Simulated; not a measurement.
All-electron atom: Rg in [Rn] 5f14 6d10 7s1 (a chosen configuration; the ground configuration is not known).

All-electron calculation, scalar-relativistic Kohn-Sham, r2SCAN, spin-polarised, spherical densities, finite nucleus; open shells are filled with parallel spins first (spin-orbit coupling, left out, can overturn this in heavy ions); meta-GGA in the generalised Kohn-Sham scheme; Fermi nuclear charge, rms radius 6.05 fm (estimated from 0.836 A^(1/3) + 0.57 fm); hard spherical wall at 1.5 bohr. Program: a radial shooting solver on a logarithmic mesh with Libxc functionals.

Energy parts (eV):
total: -1243703.75
kinetic: 1644704.07
electron-nucleus: -3334516.15
Hartree: 464757.54
exchange-correlation: -18649.21

Orbitals (lengths in bohr, moments of r in powers of bohr; r(max) is where P^2 peaks; r(90%) holds 90 % of the orbital's charge):
orbital  occ.  eigenvalue (eV)  r(90%)    r(max)      <r^4>
1s up       1        -187442.0  0.0190  0.005400  6.598e-08
1s down     1        -187441.6  0.0190  0.005400  6.598e-08
2s up       1        -37850.33  0.0663   0.03491  8.081e-06
2s down     1        -37850.16  0.0663   0.03491  8.081e-06
2p up       3        -28569.70  0.0693   0.03224  9.658e-06
2p down     3        -28569.54  0.0693   0.03224  9.658e-06
3s up       1        -9981.212   0.161    0.1009  0.0002875
3s down     1        -9981.027   0.161    0.1009  0.0002875
3p up       3        -7497.674   0.178    0.1092  0.0004224
3p down     3        -7497.492   0.178    0.1092  0.0004224
3d up       5        -5954.076   0.169   0.09059  0.0003414
3d down     5        -5953.881   0.169   0.09059  0.0003414
4s up       1        -2700.867   0.334    0.2240   0.005404
4s down     1        -2700.498   0.334    0.2240   0.005403
4p up       3        -1897.480   0.377    0.2500   0.008730
4p down     3        -1897.102   0.377    0.2500   0.008728
4d up       5        -1308.676   0.398    0.2530    0.01074
4d down     5        -1308.270   0.398    0.2530    0.01074
4f up       7        -757.1993   0.393    0.2141    0.01002
4f down     7        -756.8243   0.393    0.2141    0.01002
5s up       1        -563.9488   0.659    0.4504    0.08361
5s down     1        -563.4867   0.658    0.4505    0.08353
5p up       3        -305.7063   0.774    0.5164     0.1568
5p down     3        -305.1809   0.773    0.5162     0.1566
5d up       5         -98.8508   0.904    0.5735     0.2755
5d down     5         -98.1925   0.904    0.5729     0.2755
6s up       1          18.9461    1.18    0.9086     0.8971
6s down     1          19.4613    1.18    0.9088     0.8964
5f up       7          91.1897    1.06    0.6553     0.4971
5f down     7          91.8756    1.06    0.6548     0.4969
6p up       3         110.0298    1.24     1.017      1.127
6p down     3         110.4306    1.24     1.016      1.124
6d up       5         210.4329    1.27     1.087      1.237
6d down     5         211.0540    1.27     1.085      1.232
6f up       0         332.0661    1.28     1.141      1.197
6f down     0         333.0168    1.28     1.140      1.192
7s up       1         373.6267    1.31     1.210      1.299
7s down     0         375.8316    1.31     1.210      1.299
7p up       0         501.4237    1.32     1.242      1.271
7p down     0         503.2833    1.32     1.242      1.275
7d up       0         624.6495    1.33     1.262      1.225
7d down     0         625.9853    1.33     1.262      1.230

The highest occupied level is 7s up at 373.63 eV. The configuration is held as typed, so some empty levels lie below it. Summed over all electrons, <r^2> = 36.28 bohr^2, which gives a Langevin (diamagnetic) susceptibility term of -28.7 x 10^-6 cm^3/mol. The electron density at the nucleus is 3.697e+07 e/bohr^3 (large components only). Spin moment in Bohr magnetons: 1. The spin density at the nucleus is 22943 e/bohr^3 (1s 93, 2s 33, 3s 20, 4s 14, 5s 20, 6s 63, 7s 22700). The density falls to 0.001 e/bohr^3 at r = 1.49 bohr.

Timing: the run behind this needed 0.28 s (wall time) on one thread (processor not recorded).
